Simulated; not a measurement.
`CC(C)S[SiH3]` → `C[CH]C`• + `[SiH3][S]`•  (homolysis of the C–S bond)

Program: an electronic-structure code. Geometries: PBE0-D4/def2-TZVP. ΔE: electronic, gas phase. CCSD(T)/CBS adds triple-zeta CCSD(T) − MP2 to the extrapolated MP2 energy (def2 sets, frozen cores). This one scheme is used for every species. Functionals use def2-TZVPP. Open shells (•) are unrestricted, without spin–orbit coupling. Each species was taken in one conformer, which may not be the lowest.

```json
{"species": "`CC(C)S[SiH3]`", "PBE energy (Eh)": "-807.60752"}
{"species": "`C[CH]C`•", "PBE energy (Eh)": "-118.34339"}
{"species": "`[SiH3][S]`•", "PBE energy (Eh)": "-689.15156"}
```

(1) Work out ΔE.

Largest T1 diagnostic among the species: 0.014.

## Answers

(1) ΔE = (-118.34339) + (-689.15156) − (-807.60752) = 0.11257 Eh = +70.6 kcal/mol. CCSD(T)/CBS gives +77.7 kcal/mol.

In def2-TZVPP, CCSD(T) changes the Hartree–Fock value by +33.3 kcal/mol (the triples alone add +4.0 kcal/mol) and MP2 changes it by +40.5 kcal/mol; breaking electron pairs costs correlation energy, which Hartree–Fock lacks. The D4 term adds +5.8 kcal/mol with B3LYP and +3.2 kcal/mol with PBE0; it sums over pairs of atoms, weighted by their polarisabilities, and B3LYP, whose exchange is more repulsive, gets the larger term.

B3LYP here is the variant with VWN-RPA as its local correlation; programs differ in this.

Wall times of runs on species here (5 to 15 atoms): PBE0-D4/def2-TZVPP single point (3 runs), 1.9 to 9 s each on 2 threads, plus one NVIDIA H100 GPU for one of the runs; PBE0-D4/def2-TZVP vibrational analysis (2 runs), 81 to 91 s each on 2 threads. The processor was AMD EPYC 7R13 (where recorded). Some hosts and some GPUs were shared with other jobs. The program was a development build.
